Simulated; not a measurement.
Pd XIV, configuration [Ar] 3d8 4s2 4p3 4f2 (not the ground configuration).

All-electron calculation, Dirac Kohn-Sham, PBE, spin-unpolarised, spherical densities, finite nucleus; open shells fill j = l - 1/2 first; Fermi nuclear charge, rms radius 4.5318 fm. Program: a radial shooting solver on a logarithmic mesh with Libxc functionals.

Energy parts (eV):
part                       energy
total                 -134849.931
kinetic                141012.326
electron-nucleus      -315612.562
Hartree                 43308.897
exchange-correlation    -3558.591

Orbitals (lengths in bohr, moments of r in powers of bohr):
orbital  occ.  eigenvalue (eV)  <1/r>
1s1/2       2        -24530.53  48.24
2s1/2       2        -3902.999  11.10
2p1/2       2        -3649.088  11.08
2p3/2       4        -3489.375  10.44
3s1/2       2        -974.4876  3.958
3p1/2       2        -875.2066  3.872
3p3/2       4        -845.6836  3.717
3d3/2       4        -673.3030  3.570
3d5/2       4        -667.2129  3.530
4s1/2       2        -356.9193  1.699
4p1/2       2        -321.3041  1.626
4p3/2       1        -314.4000  1.581
4f5/2       2        -190.2445  1.198
4f7/2       0        -190.0596  1.195

The highest occupied level is 4f5/2 at -190.24 eV. The electron density at the nucleus is 1.331e+05 e/bohr^3.

Run time: the run behind this took 0.14 s (wall time) on one thread of Intel Xeon Platinum 8259CL. The host was shared with other jobs, which can slow a run.
